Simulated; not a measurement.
The manganese ion Mn2+, 23 electrons, occupied as [Ar] 3d4.5 4d0.5 (fractional occupations, a model configuration).

Calculated with a radial shooting solver on a logarithmic mesh with Libxc functionals: Dirac Kohn-Sham, PBEsol, spin-unpolarised, spherical densities, finite nucleus; open shells fill j = l - 1/2 first; Fermi nuclear charge, rms radius 3.7057 fm.

Energy parts (Ry):
part                       energy
total                 -2311.93845
kinetic                2341.41106
electron-nucleus      -5487.98919
Hartree                 935.07827
exchange-correlation   -100.43859

Orbitals (lengths in bohr, moments of r in powers of bohr):
\begin{tabular}{lrrr}
orbital & occ. & eigenvalue (Ry) & <r^2> \\ \hline
1s1/2 & 2 & -473.6761 & 0.004995 \\
2s1/2 & 2 & -56.31004 & 0.09234 \\
2p1/2 & 2 & -48.49255 & 0.07408 \\
2p3/2 & 4 & -47.72713 & 0.07574 \\
3s1/2 & 2 & -7.98554 & 0.8323 \\
3p1/2 & 2 & -5.75171 & 0.9370 \\
3p3/2 & 4 & -5.65724 & 0.9552 \\
3d3/2 & 4 & -2.13389 & 1.525 \\
3d5/2 & 0.5 & -2.12421 & 1.535 \\
4d3/2 & 0.5 & -0.63891 & 23.02 \\
4d5/2 & 0 & -0.63821 & 23.08 \\
\end{tabular}

The highest occupied level is 4d3/2 at -8.693 eV. Summed over all electrons, <r^2> = 26.38 bohr^2, which gives a Langevin (diamagnetic) susceptibility term of -20.9 x 10^-6 cm^3/mol. The density falls to 0.001 e/bohr^3 at r = 3.50 bohr. The electron density at the nucleus is 1.313e+04 e/bohr^3.

The run behind this took 0.14 s of wall time on one thread of Arm Neoverse N1. The host was shared with other jobs.
